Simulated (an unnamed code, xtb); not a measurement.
# Isomers of C5H4Cl3F in order of energy

7 gas-phase structures of C5H4Cl3F, from a drawn sample of its isomers (lower ones may exist). Each was relaxed with GFN2-xTB; where two conformers were screened, the lower at r2SCAN-D4/def2-SVP//GFN2-xTB is listed:

A. `F[C@]1(C(Cl)(Cl)Cl)[C@@H]2C[C@@H]21`, a singlet
B. `FC1=C(C(Cl)(Cl)Cl)CC1`, a singlet
C. `CC#C[C@H](F)C(Cl)(Cl)Cl`, a singlet
D. `C=C(F)/C=C/C(Cl)(Cl)Cl`, a singlet
E. `C[C@@H]1C(Cl)=C1C(F)(Cl)Cl`, a singlet
F. `F/C(CCl)=C(Cl)/C=C\Cl`, a singlet
G. `C#C[C@H](CF)C(Cl)(Cl)Cl`, a singlet

Task: Estimate their order in r2SCAN-D4/def2-SVP//GFN2-xTB energy at these geometries, lowest first.

Result: Calculated order at r2SCAN-D4/def2-SVP//GFN2-xTB: F (0.000), D (0.028), B (0.428), C (0.951), A (1.043), E (1.192), G (1.263) eV. Less than 1 kcal/mol parts F and D, so the order within that pair means little.

Energies above the lowest of each column, in eV; the last columns are at r2SCAN-D4/def2-SVP geometries and were run for some of them only (a dash: not run or not comparable):

```
structure  GFN2-xTB  HF/STO-3G  r2SCAN-D4/def2-SVP//GFN2-xTB  r2SCAN-D4/def2-SVP  CCSD(T)/def2-SVP + ΔMP2/def2-TZVPP
        F     0.133      0.445                         0.000               0.000                               0.000
        D     0.193      0.770                         0.028               0.060                               0.082
        B     0.000      0.000                         0.428               0.348                               0.463
        C     0.627      0.964                         0.951                   –                                   –
        A     0.928      1.519                         1.043                   –                                   –
        E     1.074      1.487                         1.192                   –                                   –
        G     0.770      1.287                         1.263                   –                                   –
```

CCSD(T)/def2-SVP + ΔMP2/def2-TZVPP puts F lowest of those it was run on; GFN2-xTB picks B, HF/STO-3G picks B. Flexible structures stand in one conformer each, not always the lowest. Frequencies (GFN2-xTB) were run for B, D, F alone. ΔMP2 is the change of the MP2 energy from the smaller to the larger basis.

Over these structures GFN2-xTB departs from r2SCAN-D4/def2-SVP//GFN2-xTB by 0.211 eV on average once a common shift is removed. The r2SCAN-D4/def2-SVP//GFN2-xTB energy: about 2.1 s on a shared host (unnamed code, xtb 6.7.1).

Hardware for the timed runs behind this: 4 threads of Arm Neoverse V2. The machines were shared, and the unnamed code was a development build.
